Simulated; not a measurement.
Reactions of C₂H₆BNO (`CC(=N)BO`).

Computed with an electronic-structure code on PBE0-D4/def2-TZVP structures; ΔE is electronic, products minus reactants. CCSD(T)/CBS is the MP2 limit (def2-TZVPP, def2-QZVPP) plus CCSD(T) − MP2 in def2-TZVPP, frozen cores. This one scheme is used for every species. DFT in def2-TZVPP. B3LYP here is the variant with VWN-RPA as its local correlation; programs differ in this. def2 core potentials past Kr. For Ge, Sn outer-core shells are correlated without core-valence functions, which leaves a few kJ/mol of doubt a bond. Scalar relativity is left out up to krypton. Each species was taken in one conformer, which may not be the lowest. Close contacts that the SMILES don't draw, and that count in the energies: Cl···Al 2.50 Å in `[CH3][Al]([CH3])[CH2]Cl`.

| reaction | B3LYP-D4 (kcal/mol) | CCSD/CBS(def2) (kcal/mol) | CCSD(T)/CBS(def2) (kcal/mol) |
| --- | --- | --- | --- |
| `CC(=N)BO` → `NB1CCO1` | -23.0 | -24.7 | -24.1 |
| `CC(=N)BO` + `CS[SiH2]BCl` → `CS[SiH2]BO` + `CC(=N)BCl` | 1.8 | 2.2 | 2.0 |
| `CC(=N)BO` + `[CH3][Al]([CH3])[CH2]Cl` → `CC(=N)BCl` + `[CH3][Al]([CH3])[CH2]O` | 26.9 | 27.4 | 27.6 |
| `CC(=N)BO` + `N[SiH]([SiH3])Cl` → `N[SiH](Cl)BO` + `CC(=N)[SiH3]` | 9.1 | 9.5 | 9.4 |
| `CC(=N)BO` + `[CH3][Sn][OH]` → `C[O][Sn][CH3]` + `N=CBO` | 14.6 | 16.3 | 16.1 |
| `CC(=N)BO` + `BS` → `OBS` + `BC(C)=N` | 7.6 | 8.2 | 8.1 |
| `CC(=N)BO` + H₂O → `OBO` + `CC=N` | -32.4 | -31.2 | -30.6 |
| `CC(=N)BO` + H–F → `OBF` + `CC=N` | -36.3 | -34.8 | -34.0 |
| `CC(=N)BO` + `B[CH](Cl)[GeH3]` → `BC(Cl)BO` + `C[C](=N)[GeH3]` | -2.4 | -1.6 | -1.7 |
| `CC(=N)BO` + `O[SiH](F)C[SiH3]` → `OB[SiH](O)F` + `CC(=N)C[SiH3]` | 16.3 | 17.5 | 17.5 |

Largest T1 diagnostic: 0.017, for `C[O][Sn][CH3]`.

Wall-clock times of runs on species here (2 to 14 atoms): PBE0-D4/def2-TZVPP single point (27 runs), 0.15 to 5.5 s each on 2 to 4 threads; CCSD(T)/def2-TZVPP single point (27 runs), 0.25 s to 7.9 min each on 2 to 4 threads, plus one NVIDIA H100 GPU for 2 of the runs. They ran on various AMD EPYC, Arm Neoverse and Intel Xeon processors (where recorded). Some hosts and some GPUs were shared, so the times are rough. The program was a development build.
